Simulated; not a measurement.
Initial-state core-level shifts of the thorium ion Th+ when its valence configuration changes from [Rn] 6d1 7s2. Method: scalar-relativistic Kohn-Sham, PBE, spin-polarised, spherical densities, finite nucleus; open shells are filled with parallel spins first (spin-orbit coupling, left out, can overturn this in heavy ions); Fermi nuclear charge, rms radius 5.7848 fm; computed with a radial shooting solver on a logarithmic mesh with Libxc functionals. Shifts are changes of the shell-averaged eigenvalues in eV (positive: less bound); the change of the density at the nucleus, which sets a Mossbauer isomer shift, is in e/bohr^3, on a base of 5.728e+06.

valence               2s       3s       5d      6s  density at nucleus
5f2 6d1          +10.391  +10.934  +10.147  +7.638              -472.9
5f1.5 6d1 7p0.5   +7.770   +8.212   +7.528  +5.452              -450.1
7s2 7p1           -2.963   -2.949   -2.880  -2.763               +44.5
6d2 7s1           +1.667   +1.653   +1.619  +1.563              -181.4
5f1 7s2           +4.544   +4.883   +4.357  +2.857              -100.3
5f1.5 6d1 7s0.5   +8.371   +8.811   +8.129  +6.074              -376.7
6d1 7s1 7p1       -1.183   -1.187   -1.172  -1.149              -160.3
5f0.5 6d1 7p1.5   +1.244   +1.408   +1.131  +0.348              -380.0
5f1 6d1 7s1       +5.930   +6.244   +5.724  +4.244              -263.7

Timing: 10 timed runs behind this took 0.33 to 0.4 s of wall time each (median 0.34 s), on one thread (processor not recorded).
